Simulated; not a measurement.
Fm XXVIII, configuration [Xe] 4f14 5d5. Method: Dirac Kohn-Sham, relativistic LDA (MacDonald-Vosko exchange, VWN5 correlation), spin-unpolarised, spherical densities, finite nucleus; open shells fill j = l - 1/2 first; Fermi nuclear charge, rms radius 5.89 fm (estimated from 0.836 A^(1/3) + 0.57 fm); computed with a radial shooting solver on a logarithmic mesh with Libxc functionals.

Unscreened Slater integrals over Kohn-Sham orbitals (eV). Large and small components are both included.

integral          value
F0(5d5/2,5d5/2)  36.726
F2(5d5/2,5d5/2)  19.468
F4(5d5/2,5d5/2)  13.480
F0(5d5/2,5d3/2)  37.188
F2(5d5/2,5d3/2)  19.678
G2(5d5/2,5d3/2)  19.586
G4(5d5/2,5d3/2)  13.566
F0(5d5/2,5p3/2)  37.921
F2(5d5/2,5p3/2)  20.107
G1(5d5/2,5p3/2)  25.464
G3(5d5/2,5p3/2)  16.264
F0(5d5/2,5p1/2)  39.585
G3(5d5/2,5p1/2)  15.001
F0(5d3/2,5d3/2)  37.678
F2(5d3/2,5d3/2)  19.946
F0(5d3/2,5p3/2)  38.450
F2(5d3/2,5p3/2)  20.447
G1(5d3/2,5p3/2)  25.948
G3(5d3/2,5p3/2)  16.607
F0(5d3/2,5p1/2)  40.227
G1(5d3/2,5p1/2)  24.976
F0(5p3/2,5p3/2)  39.301
F2(5p3/2,5p3/2)  21.124
F0(5p3/2,5p1/2)  41.234
G2(5p3/2,5p1/2)  20.393
F0(5p1/2,5p1/2)  43.694

The run behind this took 0.14 s (wall time) on one thread (processor not recorded).
